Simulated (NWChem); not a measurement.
System: CH₈AsB; SMILES of its parts CB.[AsH3]

Output (shortened):

```
             Northwest Computational Chemistry Package (NWChem) 7.3.0
             --------------------------------------------------------

 CS  symmetry detected

                             Geometry "geometry" -> ""
                             -------------------------

 Output coordinates in angstroms (scale by  1.889725989 to convert to a.u.)

  No.       Tag          Charge          X              Y              Z
 ---- ---------------- ---------- -------------- -------------- --------------
    1 B                    5.0000     0.77058138    -1.17191525     0.00000000
    2 H                    1.0000     1.45022464    -1.09352077    -1.01709528
    3 H                    1.0000     1.45022464    -1.09352077     1.01709528
    4 C                    6.0000    -0.41486886    -2.25872913     0.00000000
    5 H                    1.0000     0.04971951    -3.25969873     0.00000000
    6 H                    1.0000    -1.06353314    -2.21916601    -0.89100086
    7 H                    1.0000    -1.06353314    -2.21916601     0.89100086
    8 As                  33.0000    -0.03888473     0.75671465     0.00000000
    9 H                    1.0000    -0.92150124     1.20968874     1.14267296
   10 H                    1.0000    -0.92150124     1.20968874    -1.14267296
   11 H                    1.0000     0.93940240     1.90606223     0.00000000

 Effective nuclear repulsion energy (a.u.)     178.3342442685

      Symmetry information
      --------------------

 Group name             Cs
 Group number              2
 Group order               2
 No. of unique centers     8

                                 NWChem DFT Module
                                 -----------------

 Summary of "ao basis" -> "ao basis" (spherical)
 ------------------------------------------------------------------------------
       Tag                 Description            Shells   Functions and Types
 ---------------- ------------------------------  ------  ---------------------
 B                           6-31g*                  6       14   3s2p1d
 H                           6-31g*                  2        2   2s
 C                           6-31g*                  6       14   3s2p1d
 As                          6-31g*                 12       32   5s4p3d

      Symmetry analysis of basis
      --------------------------

        a'         52
        a"         24

            General Information
            -------------------
          SCF calculation type: DFT
          Wavefunction type:  closed shell.
          No. of atoms     :    11
          No. of electrons :    52
           Alpha electrons :    26
            Beta electrons :    26
          Charge           :     0
          Spin multiplicity:     1
          Use of symmetry is: on ; symmetry adaption is: on
          Maximum number of iterations: 150
          AO basis - number of functions:    76
                     number of shells:    40
          Convergence on energy requested:  1.00D-06
          Convergence on density requested:  1.00D-05
          Convergence on gradient requested:  5.00D-04

              XC Information
              --------------
                      HCTH407 Method XC Functional
                      HCTH407  Exchange Functional  1.000
                   HCTH407  Correlation Functional  1.000

             Grid Information
             ----------------
          Grid used for XC integration:  medium
          Radial quadrature: Mura-Knowles
          Angular quadrature: Lebedev.
          Tag              B.-S. Rad. Rad. Pts. Rad. Cut. Ang. Pts.
          ---              ---------- --------- --------- ---------
          B                   0.85       49           9.0       434
          H                   0.35       45          12.0       434
          C                   0.70       49          11.0       434
          As                  1.15      112          10.0       590
          Grid pruning is: on
          Number of quadrature shells:   435
          Spatial weights used:  Erf1

      Superposition of Atomic Density Guess
      -------------------------------------

 Sum of atomic energies:       -2300.01765063

      Non-variational initial energy
      ------------------------------

 Total energy =   -2301.610776
 1-e energy   =   -3554.944134
 2-e energy   =    1074.999113
 HOMO         =      -0.326654
 LUMO         =       0.087691

      Symmetry analysis of molecular orbitals - initial
      -------------------------------------------------

  Numbering of irreducible representations:

     1 a'          2 a"

  Orbital symmetries:

     1 a'          2 a'          3 a'          4 a'          5 a"
     6 a'          7 a'          8 a'          9 a'         10 a'
    11 a"         12 a"         13 a'         14 a'         15 a'
    16 a"         17 a'         18 a'         19 a'         20 a"
    21 a'         22 a'         23 a"         24 a'         25 a"
    26 a'         27 a'         28 a"         29 a'         30 a'
    31 a'         32 a"         33 a'         34 a'         35 a"
    36 a'

     ---------------------------------------------
      Total Density - Mulliken Population Analysis
     ---------------------------------------------

    Atom       Charge   Shell Charges
 -----------   ------   -------------------------------------------------------
    1 B    5     5.26   2.00  0.62  1.41  0.52  0.68  0.05
    2 H    1     1.03   0.50  0.53
    3 H    1     1.03   0.50  0.53
    4 C    6     6.91   2.00  0.72  2.10  0.71  1.35  0.03
    5 H    1     0.77   0.46  0.31
    6 H    1     0.77   0.46  0.30
    7 H    1     0.77   0.46  0.30
    8 As  33    32.81   2.00  2.00  6.00  2.00  5.99  1.30  2.41  0.25  0.75  6.91  2.95  0.25
    9 H    1     0.89   0.42  0.47
   10 H    1     0.89   0.42  0.47
   11 H    1     0.88   0.42  0.46

[...]
```

Level: HCTH/407/6-31G* (spherical d). Coordinates come from a PBE0/def2-SVP optimisation.

Problem. Reconstruct the input file.

Solution. One answer among several that fit: the input that was run:
```
start job
memory heap 200 mb stack 900 mb global 1100 mb
geometry units angstroms noautoz
  B      0.704380    -1.161710    -0.000574
  H      1.384485    -1.086523    -1.017599
  H      1.384123    -1.085055     1.016591
  C     -0.485017    -2.244203     0.000029
  H     -0.024074    -3.246856     0.001070
  H     -1.133248    -2.203061    -0.891215
  H     -1.133818    -2.201499     0.890786
  As    -0.098063     0.769852    -0.002050
  H     -0.978002     1.227297     1.140907
  H     -0.980049     1.224773    -1.144438
  H      0.884400     1.915631    -0.004222
end
basis spherical
  * library 6-31g*
end
dft
  xc hcth407
  iterations 150
  mulliken
end
task dft energy
```
